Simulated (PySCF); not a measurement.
Results of a calculation; reference values are marked as such.
## CH6FGe2O

CH6FGe2O is a small molecule (built as: Ge site whose three back bonds go to CH3, OGeH3, F), neutral, doublet. The structure, one conformer, was relaxed in the gas phase by PBE0-D3(BJ)/def2-SVP. No frequency run checks that it is a minimum.

SMILES: [CH3][Ge]([F])[O][GeH3]

```
atom   x (Å)   y (Å)   z (Å)
 Ge1   0.307  -0.516  -1.076
  C2   2.145  -0.758  -0.421
  O3  -0.786  -0.629   0.309
 Ge4  -2.047   0.549   0.795
  F5   0.155   1.179  -1.538
  H6   2.222  -1.731   0.082
  H7   2.334   0.056   0.295
  H8   2.857  -0.704  -1.255
  H9  -2.970   0.837  -0.402
 H10  -2.815  -0.147   1.929
 H11  -1.368   1.836   1.292
```

EPR values by unrestricted B3LYP, IGLO-III on C F O, def2-TZVP-core on Ge, pcH-1 on H (-core: s and p functions uncontracted, three tight s functions added).

(1) Predict g and the largest hyperfine couplings. Where does the spin sit?

(2) How do the isotropic couplings move with BHandHLYP?

## Answers

(1) g = 1.9899, 2.0025, 2.0031. The spin sits on Ge1 (68 %, bonded to 1 C + 1 F + 1 O) by Mulliken populations.
```json
{"atom": "F5", "isotope": "19F", "isotropic (MHz)": "176.4", "dipolar, principal values (MHz)": "-129.6, -120.7, 250.3"}
{"atom": "Ge1", "isotope": "73Ge", "isotropic (MHz)": "-328.4", "dipolar, principal values (MHz)": "-49.3, 24.0, 25.4"}
{"atom": "C2", "isotope": "13C", "isotropic (MHz)": "126.9", "dipolar, principal values (MHz)": "-18.5, -17.8, 36.3"}
{"atom": "O3", "isotope": "17O", "isotropic (MHz)": "-38.3", "dipolar, principal values (MHz)": "-36.9, 18.0, 18.9"}
{"atom": "H7", "isotope": "1H", "isotropic (MHz)": "28.8", "dipolar, principal values (MHz)": "-9.3, -0.3, 9.6"}
{"atom": "H8", "isotope": "1H", "isotropic (MHz)": "-13.3", "dipolar, principal values (MHz)": "-9.4, -2.4, 11.8"}
```

(2) F5 176.4 to 204.4 MHz, Ge1 -328.4 to -347.8 MHz, C2 126.9 to 128.8 MHz, O3 -38.3 to -42.5 MHz.

Hyperfine couplings lack scalar relativity, which matters from Cu on.

Timing: of two timed runs behind this (inputs of 11 atoms), the shorter took 5 min of wall time and the longer 5.5 min, on one thread of Arm Neoverse V1. The hosts were shared with other jobs, which can slow a run.
